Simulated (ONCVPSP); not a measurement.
**Building the ONCV potential for Fm (LDA (Perdew-Zunger), scalar-relativistic).**

fermium (Fm), optimised norm-conserving Vanderbilt (ONCV), made with ONCVPSP 4.0.1 (LDA (Perdew-Zunger), scalar-relativistic). Core [Xe] 4f14 5d10 5f11, reference 6s2 6p6 6d1 7s1.5 7p0.5. Waves: 6s+7s: rc 1.80 bohr, ncon 3, nbas 7, qcut 6 1/bohr, 3 projectors, debl 1.1 Ha; 6p+7p: rc 2.65 bohr, ncon 4, nbas 7, qcut 5.3 1/bohr, 2 projectors; 6d: rc 3.45 bohr, ncon 4, nbas 9, qcut 4.1 1/bohr, 2 projectors, debl 2.7 Ha. Local part: polynomial inside 1.30 bohr (lpopt 5, dvloc0 4 Ha). Core correction: Teter function, fcfact 4.5, rcfact 1.65.

All-electron outer shells of the reference configuration (LDA (Perdew-Zunger), scalar-relativistic, ld1.x):

```json
{"shell": "5d", "level (eV)": "-143.05", "outermost node (bohr)": "0.37", "outermost maximum (bohr)": "0.68"}
{"shell": "6s", "level (eV)": "-65.46", "outermost node (bohr)": "0.66", "outermost maximum (bohr)": "1.13"}
{"shell": "6p", "level (eV)": "-29.26", "outermost node (bohr)": "0.76", "outermost maximum (bohr)": "1.38"}
{"shell": "5f", "level (eV)": "-10.72", "outermost node (bohr)": "0.37", "outermost maximum (bohr)": "0.82"}
{"shell": "7s", "level (eV)": "-5.64", "outermost node (bohr)": "1.48", "outermost maximum (bohr)": "2.99"}
{"shell": "6d", "level (eV)": "-2.46", "outermost node (bohr)": "0.90", "outermost maximum (bohr)": "2.13"}
{"shell": "7p", "level (eV)": "-1.58", "outermost node (bohr)": "1.93", "outermost maximum (bohr)": "4.57"}
```

(1) Estimate the cutoffs (Ha) at which the residual kinetic energy of the hardest occupied pseudo-wave falls to 1 and 0.1 mHa per electron.

(2) Does the potential have ghost states?

(3) Tests: 6s2 6p6 6d1 7s2 7p0; 6s2 6p6 6d1 7s1 7p0; 6s2 6p6 6d1 7s0 7p0; 6s2 6p6 6d1 7s0 7p1. Which has the largest error in its energy relative to the reference configuration, and how large is it?

Results:

(1) 14 Ha and 17 Ha.

(2) No bound ghost flagged; GHOST(+) flagged for d at 5.0 eV, p at 94.6 eV, s at 169.3 eV.

(3) 6s2 6p6 6d1 7s0 7p0, with -32 meV (all-electron minus pseudo) on +19.79 eV.

Run time: the ONCVPSP run behind this took 7.2 s on one thread (processor not recorded).
